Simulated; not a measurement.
Geometry (Å), basis def2-QZVPPD:
```xyz
4

Te    -0.06611     0.11224     0.29642
F     -1.18677    -1.05984    -0.54448
F      0.10753     1.24286    -1.12778
F      1.46119    -0.83154    -0.04039
```

Output of a run of the program:

```
Functional definition: HF
integrals: 0.42 GiB planned
449 factors; integrals over basis functions are off by at most 1.4e0 eV
mean field: 0.92 GiB planned
mean field evaluation 1: about -15340.2755 eV, gradient 7.5e1 eV
mean field evaluation 2: about -15341.9723 eV, gradient 7.6e1 eV
mean field evaluation 4: about -15358.2706 eV, gradient 2.3e0 eV
mean field evaluation 8: about -15358.3903 eV, gradient 2.1e-1 eV
mean field evaluation 16: about -15358.4012 eV, gradient 6.9e-3 eV
mean field evaluation 32: about -15350.0631 eV, gradient 8.7e0 eV
mean field evaluation 64: about -15358.3967 eV, gradient 1.0e0 eV
mean field evaluation 96: about -15358.4008 eV, gradient 2.4e-1 eV
mean field -15358.40120475 eV, -564.4108339764 hartree, gradient 1.8e-6 eV, S^2 0.804349; 9 other end points of the search recorded, 0 dependent functions left out
12 core orbitals not correlated
763 factors; their error is unknown
reference -15358.40120475 eV, -564.4108339764 hartree; 13, 12 occupied and 264, 265 virtual orbitals, 763 factors
second order -25.06794809 eV of doubles, -0.00000000 eV of singles
Total energy: -15383.46915284 eV, -565.3320640771 hartree
```

Write an input that produces this run.

This is not unique; one that fits is 
Input:
```yaml
crystal:
  periodic: [false, false, false]
  atoms:
    - {symbol: Te, position_ang: [-0.06610648, 0.11224322, 0.29641934]}
    - {symbol: F, position_ang: [-1.18677056, -1.05984151, -0.54447816]}
    - {symbol: F, position_ang: [0.10753390, 1.24286059, -1.12777608]}
    - {symbol: F, position_ang: [1.46118522, -0.83153545, -0.04039083]}
basis:
  gaussian:
    orbitals: def2-QZVPPD.json
    fitting: {mean_field: def2-universal-jkfit, correlation: def2-QZVPPD-RIFIT.json}
total_charge: 2
magnetization: {spin_polarized: true, initial_magnetization: 1}
correlation: {method: mp2, electrons: outside_noble_gas}
```
A basis named .json is the Basis Set Exchange file of that set.

This state (charge 2, doublet) is run at the relaxed geometry of the species with charge 1 and multiplicity 1.
